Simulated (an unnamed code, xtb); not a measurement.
Final energies of C3H9Ge (drawn as C[CH][CH2][GeH3]), multiplicity 2 in kcal/mol relative to the start "positions of C2 and Ge4 exchanged", each level at its own relaxed geometry (xtb for GFN2-xTB, else the unnamed code in def2-TZVP; the unnamed code runs unrestricted). A star marks a level that ends at another structure (bonds, symmetry or shape) than PBE0. These are local relaxations, not a global search.

GFN2-xTB has no spin polarisation.

The structure taken as zero, at PBE0/def2-TZVP:

```xyz
13

C      1.7112     1.1530    -0.3955
C     -1.6701    -0.3430    -0.1628
C     -0.6550    -0.6476     0.9337
Ge     1.2103    -0.6228     0.2855
H      2.7424     1.1458    -0.7493
H      1.6158     1.9030     0.3906
H      1.0612     1.4332    -1.2287
H      1.3762    -1.6769    -0.8458
H     -0.8410    -1.6319     1.3705
H     -0.7333     0.0775     1.7484
H     -1.6085    -1.0672    -0.9791
H     -1.5154     0.6499    -0.5929
H     -2.6934    -0.3729     0.2253
```
Charge 0, spin multiplicity 2.

```json
[
 {"start": "positions of C1 and Ge4 exchanged", "ends at PBE0 as": "CC[CH][GeH3] (C1)", "GFN2-xTB": "20.3*", "PBE": "22.5", "PBE0": "21.4"},
 {"start": "positions of C2 and Ge4 exchanged", "ends at PBE0 as": "C[CH2][GeH][CH3] (C1)", "GFN2-xTB": "0.0", "PBE": "0.0", "PBE0": "0.0"},
 {"start": "every atom displaced at random, sigma 0.30 A", "ends at PBE0 as": "same bonds (C1)", "GFN2-xTB": "19.4", "PBE": "18.7", "PBE0": "18.4"}
]
```

* positions of C1 and Ge4 exchanged, GFN2-xTB: CC[CH][GeH3] (C1); against PBE0: Ge–H 1.49/1.50 against 1.54/1.55 Å; C–C–C–Ge torsions 110° against 150°.
